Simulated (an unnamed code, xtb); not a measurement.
One start relaxed at several levels (xtb for GFN2-xTB, else the unnamed code in def2-TZVP; the unnamed code runs restricted): Mg2F4, start arrangement: two monomers face to face.

```xyz
6

Mg    -0.5902    -1.2512    -1.3169
Mg     0.5902     1.2512     1.3169
F     -0.6947     0.2055    -2.6540
F     -0.4857    -2.7078     0.0201
F     -1.2899     1.5923     1.8355
F      2.4704     0.9100     0.7984
```
Charge 0, spin multiplicity 1.

The start has about D2d symmetry, which a relaxation tends to keep; saddle points are then followed down their imaginary modes, and whether a run stops on one can hang on numerical noise. Bonds are judged by distance (1.2 times the sum of covalent radii, 1.32 for bridging hydrogen, 1.5 where pieces are held stiffly; atoms across a flat four-ring of two O, N, S or halogen bridges, and doubly bridged s-block atoms, are not joined).

| level | first stationary point | lowering from it (kcal/mol) | final structure | point group | F–Mg bonds (Å) | lowest mode (cm⁻¹) | rough cost (core-s, shared machine) |
|---|---|---|---|---|---|---|---|
| GFN2-xTB | minimum | 0.0 | three-dimensional, 6 bonds (2 F with 1 neighbour, 2 F with 2 neighbours, 2 Mg with 3 neighbours) | C2v | 1.711 to 1.868 | 34 | - |
| B3LYP (VWN5)-D3(BJ) | saddle of order 3, 148i, 148i, 125i cm⁻¹ | 41.9 | three-dimensional, 7 bonds (1 F with 1 neighbour, 3 F with 2 neighbours, 1 Mg with 3 neighbours, 1 Mg with 4 neighbours) | C3v | 1.763 to 2.046 | 123 | 400 |

GFN2-xTB: Another start of this set ends 1.30 kcal/mol lower at this level (three-dimensional, 6 bonds (2 F with 1 neighbour, 2 F with 2 neighbours, 2 Mg with 3 neighbours); that end against this one: another conformation or arrangement; C2h).
B3LYP (VWN5)-D3(BJ): Another start of this set ends 15.8 kcal/mol lower at this level (planar, 6 bonds (2 F with 1 neighbour, 2 F with 2 neighbours, 2 Mg with 3 neighbours); D2h).
